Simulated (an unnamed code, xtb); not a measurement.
**Two structures of CHCl2SiSn**

We compare a, a doublet given by its coordinates, with b, `Cl/[Si]=[CH]\[Sn][Cl]`, a doublet. Both are isolated molecules in the gas phase, relaxed with r2SCAN-D4/def2-SVP; the shapes shown needn't be the lowest conformers.

a (Å):

```xyz
6

C    -0.2415    0.7175    1.9476
Cl    2.7556   -1.3843    1.5200
Cl    1.5367    1.7369   -0.3068
Si    0.5756    2.2373    1.6701
Sn    0.6572   -0.7181    0.5553
H    -0.9083    0.4031    2.7599
```

Close contacts (Å): C1–Si4 1.75, C1–Sn5 2.19, Cl2–Sn5 2.40, Cl3–Si4 2.25, Cl3–Sn5 2.75, C1–H6 1.10.

b (Å):

```xyz
6

C     0.6997    0.4245    1.9599
Cl   -1.7575    1.8220    0.4074
Cl    3.4089   -1.0616    0.6724
Si   -0.8050    1.2554    2.1860
Sn    1.4055    0.0721   -0.0493
H     1.3176    0.0632    2.7940
```

**Question.** Estimate which is lower in electronic energy at CCSD(T)/def2-SVP, and by roughly how much.

**Answer.** Too close to call at this level: CCSD(T)/def2-SVP gives E(b) − E(a) = −0.046 eV.

Level by level:

```
             level            geometry  E(b) − E(a) (eV)  departure from the last row (eV)  job, with rough time for the two
r2SCAN-D4/def2-SVP  r2SCAN-D4/def2-SVP              −0.042                            +0.004               optimisation, 5 min
       HF/def2-SVP  r2SCAN-D4/def2-SVP              +0.057                            +0.103           part of the CCSD(T) run
      MP2/def2-SVP  r2SCAN-D4/def2-SVP              −0.254                            −0.208           part of the CCSD(T) run
  CCSD(T)/def2-SVP  r2SCAN-D4/def2-SVP              −0.046                                                  single point, 90 s
```

HF/def2-SVP puts the two in the other order. The largest departure from CCSD(T)/def2-SVP is that of MP2/def2-SVP, 0.208 eV. Levels run at GFN2-xTB geometries aren't shown.

With harmonic frequencies from r2SCAN-D4/def2-SVP (ideal gas, rigid rotor, one conformer each, 298.15 K, 1 atm): on the last row, ΔE + ΔZPE = −0.035 eV. A mode under 50 cm⁻¹ makes harmonic enthalpies and free energies unreliable, so none is given.

The T1 diagnostic of structure a is large, so the coupled-cluster value is less sure. Open shells are spin-unrestricted, with notable spin contamination under HF/def2-SVP, MP2/def2-SVP, CCSD(T)/def2-SVP. The correlated steps freeze 20 core orbitals; the filled d shell of Sn is correlated, in a basis made for valence electrons. Atoms past krypton carry core potentials in the def2 sets and no spin–orbit term is included. Codes used: unnamed code; the last row on 2 threads of Arm Neoverse V2 on a shared host.
